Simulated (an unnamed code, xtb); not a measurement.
One start relaxed at several levels (xtb for GFN2-xTB, else the unnamed code in def2-TZVP; the unnamed code runs restricted): C4H7F (intended: SMILES C/C=C(/C)F), force-field geometry of the drawing.

```xyz
12

C     -0.2052     1.4750    -1.2254
C      0.2203     0.1757    -0.6124
C     -0.2033    -0.1974     0.6039
C      0.2355    -1.5015     1.1966
F     -1.0391     0.6058     1.3171
H     -1.3099     1.4988    -1.3362
H      0.1216     2.3216    -0.5853
H      0.2576     1.5851    -2.2284
H      0.8877    -0.4714    -1.1756
H     -0.2171    -1.6314     2.2019
H      1.3413    -1.5190     1.2972
H     -0.0894    -2.3414     0.5467
```
Charge 0, spin multiplicity 1.

The start has about Cs symmetry, which a relaxation tends to keep; saddle points are then followed down their imaginary modes, and whether a run stops on one can hang on numerical noise. Bonds are judged by distance (1.2 times the sum of covalent radii, 1.32 for bridging hydrogen, 1.5 where pieces are held stiffly; atoms across a flat four-ring of two O, N, S or halogen bridges, and doubly bridged s-block atoms, are not joined).

```csv
level,first stationary point,lowering from it (kcal/mol),final structure,point group,C–C bonds (Å),C–F bonds (Å),C–H bonds (Å),lowest mode (cm⁻¹),"rough cost (core-s, shared machine)"
GFN2-xTB,"saddle of order 2, 142i, 124i cm⁻¹",1.9,same bonds,Cs,1.323 to 1.493,1.361,1.079 to 1.090,123,-
PBE0-D3(BJ),___,___,same bonds,Cs,___,___,___,___,900
```

Estimate the withheld PBE0-D3(BJ) entries.


- PBE0-D3(BJ), first stationary point: saddle of order 2, 214i, 137i cm⁻¹
- PBE0-D3(BJ), lowering from it (kcal/mol): 3.6
- PBE0-D3(BJ), C–C bonds (Å): 1.324 to 1.489
- PBE0-D3(BJ), C–F bonds (Å): 1.352
- PBE0-D3(BJ), C–H bonds (Å): 1.085 to 1.094
- PBE0-D3(BJ), lowest mode (cm⁻¹): 138
